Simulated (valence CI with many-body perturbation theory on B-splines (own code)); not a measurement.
Forbidden lines of Og86+

Computed by configuration interaction combined with many-body perturbation theory (CI+MBPT): four valence electrons over a frozen Dirac-Fock core [Ar] 3d10, radial functions for each j: 11 s, 11 p, 10 d, 8 f, 5 g, 2 h, with the one-electron correlation potential Σ1, the two-electron term Σ2, the three-electron term Σ3, Breit, model QED; selected CI, second order for the rest, scaled by the run's own slope (own B-spline code, finite nucleus).

No measured spectrum was set against this ion. As an estimate, large intervals hold to a few tenths of a per cent, small ones and those within an open d or f shell to about a per cent. Among the levels kept, up to 260 cm⁻¹ of a level comes from second order outside the variational space, and about a tenth of that is noise between levels of different J, which matters for small intervals. The list stops below the first excitations out of the core. The start configuration was taken from a lighter ion of the sequence.

Lines 1 to 20 of 20 in falling wavelength, among levels below 28030 × 10³ cm⁻¹, chosen from the decays that carry over 1 % of a level's rate. Wavelengths and rates use the calculated energies. Electric multipoles are in the length gauge with retardation, E1 and E2 with the static RPA response of the core. M1 uses the relativistic operator with retardation. S is in atomic units (e²a₀⁴ for E2 and M2, e²a₀⁶ for E3), for M1 in squared Bohr magnetons. Weak lines are less certain than strong ones. Lines between different terms over intervals too small for the method are left out, as are lines whose strength nearly cancels. The highest levels of a list are the least certain.

Levels are named by their leading jj configuration (3d3/2^4 stands for four electrons in 3d with j = 3/2), which in mixed levels can hold well under half, so a name can repeat and another be missing. Letters in brackets count levels of one name in rising energy.

| λ vac (nm) | Upper | Lower | Type | A (s⁻¹) | S (a.u.) |
| --- | --- | --- | --- | --- | --- |
| 0.9730 | (4s 4p1/2 4p3/2 4d5/2) J=4 [a] | (4s 4p1/2^2 4d5/2) J=3 | M1 | 8.74e+09 | 2.69e+00 |
| 0.9580 | (4s 4p1/2 4p3/2 4d5/2) J=5 | (4s 4p1/2^2 4d5/2) J=3 | E2 | 4.14e+09 | 3.28e-03 |
| 0.9535 | (4s^2 4p3/2 4d5/2) J=4 | (4s^2 4p1/2 4d5/2) J=3 | M1 | 8.36e+09 | 2.42e+00 |
| 0.9535 | (4s^2 4p3/2 4d5/2) J=4 | (4s^2 4p1/2 4d5/2) J=3 | E2 | 1.80e+09 | 1.14e-03 |
| 0.9514 | (4s^2 4p3/2 4d5/2) J=4 | (4s^2 4p1/2 4d5/2) J=2 | E2 | 3.36e+09 | 2.10e-03 |
| 0.9484 | (4s 4p1/2 4p3/2 4d3/2) J=4 | (4s 4p1/2^2 4d3/2) J=2 | E2 | 4.56e+09 | 2.81e-03 |
| 0.9461 | (4s^2 4p1/2 4p3/2) J=1 | (4s^2 4p1/2^2) J=0 | M1 | 1.10e+10 | 1.04e+00 |
| 0.9412 | (4s^2 4p1/2 4p3/2) J=2 | (4s^2 4p1/2^2) J=0 | E2 | 4.43e+09 | 1.46e-03 |
| 0.9408 | (4s^2 4p3/2^2) J=2 | (4s^2 4p1/2 4p3/2) J=2 | M1 | 8.36e+09 | 1.29e+00 |
| 0.9408 | (4s^2 4p3/2^2) J=2 | (4s^2 4p1/2 4p3/2) J=2 | E2 | 7.96e+09 | 2.62e-03 |
| 0.9359 | (4s^2 4p3/2^2) J=2 | (4s^2 4p1/2 4p3/2) J=1 | M1 | 8.38e+09 | 1.27e+00 |
| 0.9359 | (4s^2 4p3/2^2) J=2 | (4s^2 4p1/2 4p3/2) J=1 | E2 | 3.52e+09 | 1.13e-03 |
| 0.9287 | (4s^2 4p3/2^2) J=0 | (4s^2 4p1/2 4p3/2) J=2 | E2 | 1.17e+10 | 7.19e-04 |
| 0.9239 | (4s^2 4p3/2^2) J=0 | (4s^2 4p1/2 4p3/2) J=1 | M1 | 1.73e+10 | 5.07e-01 |
| 0.6693 | (4s 4p1/2 4p3/2 4d3/2) J=4 | (4s^2 4p1/2 4p3/2) J=2 | E2 | 2.30e+10 | 2.48e-03 |
| 0.6657 | (4s 4p1/2^2 4d3/2) J=2 | (4s^2 4p1/2^2) J=0 | E2 | 2.67e+10 | 1.56e-03 |
| 0.5918 | (4s 4p1/2 4p3/2 4d5/2) J=1 [a] | (4s^2 4p1/2 4p3/2) J=1 | E2 | 5.76e+10 | 1.12e-03 |
| 0.5891 | (4s 4p1/2^2 4d5/2) J=2 | (4s^2 4p1/2^2) J=0 | E2 | 7.16e+10 | 2.27e-03 |
| 0.5860 | (4s 4p1/2 4p3/2 4d5/2) J=0 | (4s^2 4p1/2 4p3/2) J=2 | E2 | 7.65e+10 | 4.72e-04 |
| 0.5601 | (4s^2 4p1/2 4f5/2) J=2 | (4s^2 4p1/2^2) J=0 | E2 | 8.04e+10 | 1.98e-03 |

Timing: the run behind this took 67 s of wall time on one thread of AMD EPYC 9R45 (Zen 5). The host was shared with other jobs, which can slow a run.
